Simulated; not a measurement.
The numbers below are computed, except where a source is named.
Og, configuration [Rn] 5f14 6d10 7s1 7p6 7d1 (a chosen configuration; the ground configuration is not known). Code: a radial shooting solver on a logarithmic mesh with Libxc functionals. Model: scalar-relativistic Kohn-Sham, PBE, spin-polarised, spherical densities, finite nucleus; open shells are filled with parallel spins first (spin-orbit coupling, left out, can overturn this in heavy ions); Fermi nuclear charge, rms radius 6.14 fm (estimated from 0.836 A^(1/3) + 0.57 fm).

Normalised radial functions P(r) = r R(r), r in bohr:

```
   r/bohr * 7s up (the largest magnitude, 0.919, reaches the edge; | marks zero)
 0.002908                             |  *
 0.003468                             |  *
 0.004135                             |  *
 0.004931                             | *
  0.00588                             | *
 0.006956                             |*
 0.008294                             *
  0.00989                            *|
  0.01179                           * |
  0.01406                          *  |
  0.01677                          *  |
     0.02                         *   |
  0.02365                         *   |
  0.02821                          *  |
  0.03363                           * |
  0.04011                             *
  0.04782                             | *
  0.05703                             |    *
  0.06746                             |     *
  0.08044                             |    *
  0.09592                             | *
   0.1144                           * |
   0.1364                       *     |
   0.1626                     *       |
   0.1924                        *    |
   0.2294                             |*
   0.2736                             |      *
   0.3262                             |         *
    0.389                             |      *
   0.4638                            *|
   0.5487                   *         |
   0.6543              *              |
   0.7802                  *          |
   0.9303                             *
    1.109                             |            *
    1.323                             |                      *
    1.577                             |                          *
    1.866                             |                        *
    2.225                             |                  *
    2.653                             |           *
    3.164                             |     *
    3.773                             |  *
    4.499                             |*
    5.322                             *
    6.346                             *
    7.567                             *
    9.023                             *
    10.76                             *
    12.83                             *
    15.18                             *
     18.1                             *
    21.58                             *
    25.73                             *
```

7s up: eigenvalue -33.463 eV, 6 radial nodes at r = 0.00875, 0.0398, 0.105, 0.226, 0.453, 0.936 bohr, <r> = 1.76 bohr, 90 % of the charge inside 2.50 bohr.

Cost: the calculation behind this took 0.53 s of wall time on one thread (processor not recorded).
